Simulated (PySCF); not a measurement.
Computed with B3LYP-D3(BJ)/def2-TZVP in PySCF 2.14.0. Isolated molecules, 0 K electronic values unless said otherwise. One relaxed conformer stands for a flexible species; it need not be the lowest. B3LYP has the VWN-RPA correlation part, as in Gaussian. Excitations are Tamm–Dancoff values on a coarser integration grid. The basis has no diffuse functions, so Rydberg states are missing or too high.

Reference species (SMILES): `C1(=CC)CC1` (neutral, multiplicity 1).

| Quantity | Value |
|---|---|
| HOMO–LUMO gap | 6.95 eV |
| S1 oscillator strength | 0.000 |
| HOMO | -6.75 eV |
| T1 excitation (TDA) | 4.37 eV |

After one change: the HOMO–LUMO gap increases by 1.15 eV; the S1 oscillator strength hardly moves; the HOMO falls by 0.67 eV; the T1 excitation (TDA) rises by 1.14 eV.

Q: Name the change that produced these shifts. The new species is one of these.
A. `CCC1C=C1` (C–C–C–C torsion 147°)
B. `C#CCCC`
C. `CC1=CCC1`
D. `C=C/C=C\C` (C–C–C–C torsion 180°)

A: B, `C#CCCC`
